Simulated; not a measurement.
**Worked example: the step energy**

An elementary step of CH7NOSi, singlet (CH₄OSi ([O][CH][SiH3]) + NH₃ → CH₄OSi ([OH][CH][SiH2]) + NH₃; H–Si, H–N broken or loosened, H–N, O–H formed or tightened). “Start” and “end” are the PBE0-D4/def2-TZVP structures reached by relaxing down either side of its saddle point, with the molecules still in contact.

Basis: def2-TZVPP and def2-QZVPP; cores frozen in the correlated methods.

Energies in eV:

| quantity | end | start |
| --- | --- | --- |
| Hartree–Fock, triple zeta (X = 3) | -12522.41680 | -12523.74542 |
| Hartree–Fock, quadruple zeta (X = 4) | -12522.88074 | -12524.21116 |
| MP2 correlation, X = 3 | -21.09010 | -20.57865 |
| MP2 correlation, X = 4 | -22.59180 | -22.07018 |
| CCSD(T) correlation, X = 3 | -23.07847 | -22.52372 |

Work out the step energy at the basis limit: extrapolate Hartree–Fock as E(X) = E∞ + A exp(−7.88 √X) and the MP2 correlation as E(X) = E∞ + B X^−2.97 (the exponents that Neese and Valeev fitted for def2-TZVPP and QZVPP), then add CCSD(T) − MP2 in triple zeta.

Each step is linear, so take the differences first (end − start): Hartree–Fock 1.32862 (X = 3) and 1.33042 (X = 4); MP2 correlation -0.51145 and -0.52162; CCSD(T) correlation -0.55475.
Two points give E∞ = E(4) + w [E(4) − E(3)], with w = 1/(exp(7.88 (2 − √3)) − 1) = 0.1377 for Hartree–Fock and w = 1/((4/3)^2.97 − 1) = 0.7407 for the correlation.
Hartree–Fock: 1.33042 + 0.1377 × 0.00180 = 1.3307 eV.
MP2 correlation: -0.52162 + 0.7407 × (-0.01017) = -0.5292 eV.
CCSD(T) − MP2: -0.55475 − (-0.51145) = -0.0433 eV.
Sum: 1.3307 + (-0.5292) + (-0.0433) = 0.7582 eV, or 17.48 kcal/mol. Plain CCSD(T) in triple zeta gives 0.7739 eV, so the larger basis shifts the result by -0.0157 eV.

No T1 diagnostic of these runs exceeds 0.018. The restricted Hartree–Fock reference is unstable towards an unrestricted one at one or more of these structures. A large double-excitation amplitude points to some diradical character; no triplet was computed.

Labels in which every atom is bracketed show which atoms are joined, not bond orders.

For scale, one of the runs: CCSD(T)/def2-TZVPP, 233 basis functions, launched by `dft run in.yaml --threads 4 --pin off --events-out ev --progress --plain --max-ram 9574MiB`. Time: 120 s of wall clock on 4 CPU threads of an Intel Xeon; the host was shared. Peak host memory: 4.2 GiB.
